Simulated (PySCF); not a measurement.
Values are calculated unless marked as measured or tabulated.
## AsH3S3(+)

The system: AsH3S3(+), a small molecule; charge +1, doublet. The structure, one conformer, was relaxed in the gas phase by PBE0-D3(BJ)/def2-SVP. No frequency run checks that it is a minimum.

SMILES: S[As](S)S (charge +1)

Coordinates in Å:
```
As1    -0.534   -0.345   -0.063
S2      1.494   -1.275   -0.360
S3      0.090    0.653    1.860
S4      0.067    1.484   -1.253
H5      1.019   -2.404   -0.948
H6     -0.960    0.184    2.584
H7     -1.144    1.668   -1.843
```

EPR values by unrestricted B3LYP, IGLO-III on S, def2-TZVP-core on As, pcH-1 on H (-core: s and p functions uncontracted, three tight s functions added).

Problem. Predict g and the largest hyperfine couplings. Where does the spin sit?

Solution. g = 2.0133, 2.0137, 2.0201. The spin sits on S4 (41 %, bonded to 1 As + 1 H), S3 (36 %, bonded to 1 As + 1 H), S2 (34 %, bonded to 1 As + 1 H) by Mulliken populations.
```
atom  isotope  isotropic (MHz)  dipolar, principal values (MHz)
  S4      33S             13.4               -40.4, -39.1, 79.5
  S3      33S             12.0               -35.4, -34.3, 69.7
  S2      33S             11.1               -34.0, -32.8, 66.8
 As1     75As             61.6                  -4.2, -3.1, 7.3
  H7       1H            -18.7                  -10.0, 0.1, 9.9
  H6       1H            -16.3                   -8.8, 0.1, 8.8
```

Problem. How do the isotropic couplings move with BHandHLYP?

Solution. S4 13.4 to 26.4 MHz, S3 12.0 to 17.1 MHz, S2 11.1 to 15.4 MHz, As1 61.6 to 60.7 MHz.

Hyperfine couplings lack scalar relativity, which matters from Cu on.

The 2 runs behind this took 6.2 min in all, one thread each of Arm Neoverse N1 on a shared host, launched as `OMP_NUM_THREADS=1 python cluster_run.py task.json out`.
